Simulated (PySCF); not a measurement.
Isomers of C7H14N2, mass 126.116 u with the commonest isotopes. Computed with PBE0/pcSseg-1 in PySCF (dipole) on a GFN2-xTB geometry, gas phase. One conformer each, none proved a minimum here; rigid rotors.

**Question.** Order these by out-of-plane moment Σ m c² = (Ia + Ib − Ic)/2, smallest first.
A. `[CH3:1][CH:2]([CH3:3])[C@H:4]1[CH:5]=[N:6][N:7]([CH3:8])[CH2:9]1` with C1–C2–C4–C5 -47°, C2–C4–C5–N6 114°, C5–N6–N7–C8 152°, N6–N7–C9–C4 -15°, C2–C4–C9–N7 -108°
B. `[CH3:1]/[CH:2]=[N:3]\[N:4]=[C:5](/[CH3:6])[CH:7]([CH3:8])[CH3:9]` with C2–N3–N4–C5 99°, N4–C5–C7–C8 31°
C. `[CH3:1][CH2:2][CH2:3][CH2:4][N:5]1[CH2:6][CH2:7][CH:8]=[N:9]1` with C1–C2–C3–C4 -179°, C2–C3–C4–N5 -62°, C3–C4–N5–C6 -64°
D. `[CH2:1]=[CH:2][N:3]([CH3:4])[N:5]([CH3:6])[CH:7]1[CH2:8][CH2:9]1` with C1–C2–N3–C4 -10°, C2–N3–N5–C6 -131°, N3–N5–C7–C8 -66°

**Answer.** A (62.44 u·Å²), B (63.42 u·Å²), D (63.77 u·Å²), C (65.93 u·Å²).

**Question.** Order these by rotational constant A, smallest first.
A. `[CH3:1]/[CH:2]=[N:3]\[N:4]=[C:5](/[CH3:6])[CH:7]([CH3:8])[CH3:9]` with C2–N3–N4–C5 99°, N4–C5–C7–C8 31°
B. `[CH2:1]=[CH:2][N:3]([CH3:4])[N:5]([CH3:6])[CH:7]1[CH2:8][CH2:9]1` with C1–C2–N3–C4 -10°, C2–N3–N5–C6 -131°, N3–N5–C7–C8 -66°
C. `[CH3:1][CH:2]([CH3:3])[C@H:4]1[CH:5]=[N:6][N:7]([CH3:8])[CH2:9]1` with C1–C2–C4–C5 -47°, C2–C4–C5–N6 114°, C5–N6–N7–C8 152°, N6–N7–C9–C4 -15°, C2–C4–C9–N7 -108°

**Answer.** B (2320 MHz), A (2828 MHz), C (3610 MHz).

**Question.** Order these by rotational constant C, smallest first.
A. `[CH3:1][CH:2]([CH3:3])[C@H:4]1[CH:5]=[N:6][N:7]([CH3:8])[CH2:9]1` with C1–C2–C4–C5 -47°, C2–C4–C5–N6 114°, C5–N6–N7–C8 152°, N6–N7–C9–C4 -15°, C2–C4–C9–N7 -108°
B. `[CH3:1][CH2:2][CH2:3][CH2:4][N:5]1[CH2:6][CH2:7][CH:8]=[N:9]1` with C1–C2–C3–C4 -179°, C2–C3–C4–N5 -62°, C3–C4–N5–C6 -64°
C. `[CH3:1]/[CH:2]=[N:3]\[N:4]=[C:5](/[CH3:6])[CH:7]([CH3:8])[CH3:9]` with C2–N3–N4–C5 99°, N4–C5–C7–C8 31°
D. `[CH2:1]=[CH:2][N:3]([CH3:4])[N:5]([CH3:6])[CH:7]1[CH2:8][CH2:9]1` with C1–C2–N3–C4 -10°, C2–N3–N5–C6 -131°, N3–N5–C7–C8 -66°

**Answer.** C (834.4 MHz), B (901.2 MHz), A (996.4 MHz), D (1031 MHz).

```
              SMILES  point group  Ia (u·Å²)  Ib (u·Å²)  Ic (u·Å²)      κ  μa (D)  μb (D)  μc (D)
  C/C=N\N=C(/C)C(C)C           C1     178.71     553.83     605.70  -0.92    0.26    0.60    2.06
CC(C)[C@H]1C=NN(C)C1           C1     139.99     492.09     507.20  -0.98    0.65    1.10    1.64
    C=CN(C)N(C)C1CC1           C1     217.83     399.87     490.16  -0.64    1.46    0.84    1.11
        CCCCN1CCC=N1           C1     177.20     515.46     560.81  -0.92    0.28    0.27    1.93
```

Cost: 4 timed runs behind this (PBE0/pcSseg-1 NMR shielding; inputs of 23 atoms) took 39 s to 2 min of wall time each, on one thread of Arm Neoverse V1 or Arm Neoverse V2 (where recorded). Some hosts were shared, so the times are rough.
